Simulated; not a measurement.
Reactions of `CCB(O)O[SiH3]`.

Calculated with an electronic-structure code (gas phase, PBE0-D4/def2-TZVP geometries, no zero-point term in ΔE). CCSD(T)/CBS is the MP2 limit (def2-TZVPP, def2-QZVPP) plus CCSD(T) − MP2 in def2-TZVPP, frozen cores. This one scheme is used for every species, atoms too. Functionals use def2-TZVPP. B3LYP here is the variant with VWN-RPA as its local correlation; programs differ in this. No spin–orbit coupling; open shells (•) take unrestricted orbitals. Spin–orbit coupling would lower the free atoms: a little for B, C, O, Si. Bonds to Br, Ga, Se are less sure, by a few kJ/mol each and by 10 to 20 or more in all where they break to atoms, as the def2 sets lack core-valence functions. Scalar relativity is left out up to krypton. Each species was taken in one conformer, which may not be the lowest.

| reaction | B3LYP-D4 (kJ/mol) | MP2/CBS(def2) (kJ/mol) | PBE-D4 (kJ/mol) | ωB97M-V (kJ/mol) |
| --- | --- | --- | --- | --- |
| `CCB(O)O[SiH3]` + `O[SiH2][SeH]` → `O[SiH2][Se][SiH3]` + `CCB(O)O` | 25 | 16 | 7 | 21 |
| `CCB(O)O[SiH3]` + silanol → `OB(O[SiH3])O[SiH3]` + ethane | -124 | -115 | -111 | -117 |
| `CCB(O)O[SiH3]` + `[OH][Ga]([OH])[Cl]` → `[OH][Ga]([Cl])[O][SiH3]` + `CCB(O)O` | -10 | -10 | -9 | -10 |
| `CCB(O)O[SiH3]` + `NN[SiH3]` → `NN([SiH3])[SiH3]` + `CCB(O)O` | 35 | 32 | 27 | 33 |
| `CCB(O)O[SiH3]` + H₂ → `CCBO[SiH3]` + H₂O | 124 | 122 | 123 | 125 |
| `CCB(O)O[SiH3]` + CH₃OH → `CCB(O)OC` + silanol | 2 | 0 | 0 | 0 |
| `CCB(O)O[SiH3]` + HBr → `CCB(O)Br` + silanol | 61 | 45 | 49 | 57 |
| `CCB(O)O[SiH3]` + HCl → `OB(Cl)O[SiH3]` + ethane | -87 | -87 | -85 | -85 |
| `CCB(O)O[SiH3]` → B• + 2 C• + 9 H• + 2 O• + Si• | 5922 | 6016 | 5986 | 5943 |
| `CCB(O)O[SiH3]` + `C[SiH](O)O` → `C[SiH](O)O[SiH3]` + `CCB(O)O` | -17 | -16 | -16 | -17 |

Question: Give the CCSD(T)/CBS values in the same order. (Best estimate.)

Answer: Computed: 20, -116, -11, 32, 119, 1, 53, -82, 5926, -17 kJ/mol.

Largest T1 diagnostic: 0.014, for B•.

Wall-clock times of runs on species here (2 to 15 atoms): PBE-D4/def2-TZVPP single point (22 runs), 0.1 to 23 s each on 2 to 4 threads, plus one NVIDIA H100 GPU for 4 of the runs; CCSD(T)/def2-QZVPP single point (6 runs), 0.15 s to 4.8 min each on 2 threads; MP2/def2-QZVPP single point (16 runs), 4.3 to 43 s each on 2 to 4 threads, plus one NVIDIA H100 GPU for 5 of the runs; PBE0-D4/def2-TZVP vibrational analysis (16 runs), 0.15 s to 4.5 min each on 2 to 4 threads. They ran on various AMD EPYC, Arm Neoverse and Intel Xeon processors (where recorded). Some hosts and some GPUs were shared with other jobs. The program was a development build.
